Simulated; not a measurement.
Reactions of AlBrH4O2Si (`[OH][Al]([Br])[O][SiH3]`).

Program: an electronic-structure code. Geometries: PBE0-D4/def2-TZVP. ΔE: electronic, gas phase. CCSD(T)/CBS is the MP2 limit (def2-TZVPP, def2-QZVPP) plus CCSD(T) − MP2 in def2-TZVPP, frozen cores. This one scheme is used for every species, atoms too. DFT in def2-TZVPP. Open shells (•) are unrestricted, without spin–orbit coupling. Spin–orbit coupling would lower the free atoms: a little for Al, O, Si; clearly for Br. For Br outer-core shells are correlated without core-valence functions, so the limit isn't a true one: a few kJ/mol of doubt a bond, and 10 to 20 or more in all where bonds break to atoms. Scalar relativity is left out up to krypton. One conformer a species, not always the lowest.

| reaction | ωB97X-V (eV) | CCSD/CBS(def2) (eV) | HF/CBS(def2) (eV) |
| --- | --- | --- | --- |
| `[OH][Al]([Br])[O][SiH3]` + `O[SiH3]` → `[OH][Al]([O][SiH3])[O][SiH3]` + HBr | 0.03 | 0.02 | -0.04 |
| `[OH][Al]([Br])[O][SiH3]` → `[OH][Al][O][SiH3]`• + Br• | 4.64 | 4.67 | 3.55 |
| `[OH][Al]([Br])[O][SiH3]` → Al• + Br• + 4 H• + 2 O• + Si• | 33.47 | 33.25 | 24.85 |
| `[OH][Al]([Br])[O][SiH3]` + NH₃ → `[NH2][Al]([OH])[Br]` + `O[SiH3]` | 0.70 | 0.73 | 0.80 |
| `[OH][Al]([Br])[O][SiH3]` + HBr → `[OH][Al]([Br])[Br]` + `O[SiH3]` | -0.01 | 0.00 | 0.05 |
| `[OH][Al]([Br])[O][SiH3]` + `NC(=O)S` → `O=C(S)N[SiH3]` + `[OH][Al]([OH])[Br]` | 0.57 | 0.58 | 0.76 |
| `[OH][Al]([Br])[O][SiH3]` + `C[SiH2][SiH2]O` → `[OH][Al]([OH])[O][SiH3]` + `C[SiH2][SiH2]Br` | 0.08 | 0.06 | 0.16 |
| `[OH][Al]([Br])[O][SiH3]` + `B[SiH2]CS` → `[OH][Al]([SH])[O][SiH3]` + `B[SiH2]CBr` | 0.52 | 0.53 | 0.58 |
| `[OH][Al]([Br])[O][SiH3]` + HCl → `[OH][Al]([Cl])[Br]` + `O[SiH3]` | -0.02 | 0.01 | 0.04 |
| `[OH][Al]([Br])[O][SiH3]` + H₂ → `[SiH3][O][AlH][Br]` + H₂O | 1.13 | 1.12 | 1.05 |

Q: Give the CCSD(T)/CBS values in the same order. (Estimate.)

A: Computed: 0.03, 4.75, 33.71, 0.72, -0.02, 0.54, 0.06, 0.51, -0.01, 1.15 eV.

Largest T1 diagnostic: 0.018, for Al•.

Wall times of runs on species here (2 to 13 atoms): PBE0-D4/def2-TZVPP single point (22 runs), 0.05 to 6 s each on 2 to 8 threads; wB97X-V/def2-TZVPP single point (22 runs), 0.15 to 15 s each on 2 to 8 threads; PBE0-D4/def2-TZVP relaxation (22 runs), 0.15 s to 2 min each on 2 to 8 threads, plus one NVIDIA H100 GPU for one of the runs; PBE0-D4/def2-TZVP vibrational analysis (18 runs), 0.15 s to 3.8 min each on 2 to 8 threads. They ran on various AMD EPYC, Arm Neoverse and Intel Xeon processors (where recorded). Some hosts and some GPUs were shared with other jobs. The program was a development build.
